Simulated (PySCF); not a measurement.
Bond curve of PaO

Set-up: PySCF, spin-free X2C with a Gaussian nucleus, basis sets Pa ANO-RCC-VDZP, O ANO-RCC-VDZP. Energies in eV from Pa (5f2 6d1 7s2) + O in their ground configurations at the same level. All curves are PBE0. state 1: doublet, about 1.6 electrons in the 5f shell (Mulliken), real f orbitals that mix terms; state 2: quartet, about 1.8 electrons in the 5f shell (Mulliken), real f orbitals that mix terms, a second solution, started from another occupation; state 3: quartet, about 1.6 electrons in the 5f shell (Mulliken), real f orbitals that mix terms, a second solution, started from another occupation.

```csv
R (Å),state 1,state 2,state 3
1.628,-7.776,-7.349,-7.304
1.700,-8.458,-8.059,-7.980
1.755,-8.701,-8.361,-8.224
1.809,-8.767,-8.496,-8.296
1.863,-8.694,-8.494,-8.232
1.936,-8.434,-8.328,-7.985
2.026,-7.926,,-7.494
2.135,-7.157,,-6.740
```

**Question.** Put a parabola through the three lowest points of the state 1 curve and estimate Re, k and ωe (reduced mass 14.96 u; 1 eV/Å² = 0.16022 mdyn/Å; ωe = 1302.8·√(k/μ) cm⁻¹).

**Answer.** Through R = 1.755, 1.809, 1.863 Å the second-order coefficient is 23.8 eV/Å², so Re ≈ 1.808 Å, k ≈ 7.64 mdyn/Å and ωe ≈ 931 cm⁻¹. A polynomial fit of higher order to the unrounded PBE0 energies gives Re = 1.806 Å, k = 7.65 mdyn/Å, ωe = 932 cm⁻¹; anharmonicity and rounding make the difference.

The higher-order fit for each curve: state 1: Re = 1.806 Å, ωe = 932 cm⁻¹, De = 8.77 eV; state 2: Re = 1.835 Å, ωe = 873 cm⁻¹, minimum 8.51 eV below the ground-state fragments; state 3: Re = 1.808 Å, ωe = 915 cm⁻¹, minimum 8.30 eV below the ground-state fragments.

⟨S²⟩ of the unrestricted solution departs from its pure value on part of the curve, where spin states mix. Spin–orbit coupling is left out, which matters for elements this heavy, above all for dissociation energies. With d or f electrons several states lie close, and the lowest PBE0 determinant need not be the measured ground state.
